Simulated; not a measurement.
Relaxation of BFH4OSSi (9 atoms, charge 0, multiplicity 1), to a largest force component of 0.015 eV/Å in at most 40 steps.

Method: RHF/def2-SVP.

```xyz
9
Properties=species:S:1:pos:R:3
F -1.444 -1.345 1.157
Si -1.216 0.240 0.521
O 0.350 0.759 0.902
B 1.359 -0.123 0.183
S 1.970 0.368 -1.512
H -1.409 0.252 -0.939
H -2.151 1.181 1.119
H 1.700 -1.117 0.684
H 3.050 1.028 -0.995
```

Question: Where does it end, and by what steps?

Answer: It did not converge within its limit. The force dipped under the threshold on the way, but the program's further checks kept it going. After 39 steps the energy has fallen by 1.727 eV; H8 moved furthest, 1.01 Å.

```csv
step,energy less start (eV),largest force component (eV/Å),accepted
0,0.0000,3.883,yes
2,-1.0910,2.146,yes
4,-1.5103,1.087,yes
6,-1.6517,1.373,yes
8,-1.7181,0.188,yes
10,-1.7227,0.035,yes
12,-1.7220,0.213,no
14,-1.7237,0.064,no
16,-1.7244,0.032,yes
18,-1.7246,0.038,yes
20,-1.7248,0.033,yes
22,-1.7250,0.038,yes
24,-1.7256,0.029,yes
26,-1.7256,0.017,yes
28,-1.7259,0.029,yes
30,-1.7256,0.069,no
32,-1.7266,0.035,yes
34,-1.7248,0.136,no
36,-1.7270,0.046,yes
38,-1.7273,0.032,yes
39,-1.7274,0.050,yes
```

```xyz
9
Properties=species:S:1:pos:R:3
F -2.050 -1.267 0.896
Si -1.392 0.131 0.468
O 0.222 0.000 0.687
B 1.504 0.017 0.284
S 1.937 0.733 -1.337
H -1.713 0.360 -0.946
H -1.914 1.171 1.356
H 2.363 -0.425 0.990
H 3.252 0.523 -1.278
```

Time of the run: 100 s on 1 thread of Arm Neoverse V2, with other jobs on the host, peak memory 0.18 GiB.
